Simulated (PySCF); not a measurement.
Constitutional and geometric isomers with formula C3H9N. Gas-phase values, no solvent. One relaxed conformer stands for each flexible species; it need not be the lowest. Strings in code marks are SMILES.

These are PBE-D3(BJ)/def2-TZVP // PBE0-D3(BJ)/def2-TZVP (PySCF 2.14.0) values and carry that method's errors. All candidates: neutral, multiplicity 1. 

| Quantity | Result |
|---|---|
| HOMO | -4.82 eV |
| HOMO–LUMO gap | 5.21 eV |

**Question.** Which member has these values?
(A) `CC(C)N`
(B) `CCNC` (C–C–N–C torsion 64°)
(C) `CCCN`

**Answer.** B, `CCNC` (C–C–N–C torsion 64°). The others give `CC(C)N`: -5.32 eV, 5.55 eV; `CCCN`: -5.27 eV, 5.58 eV
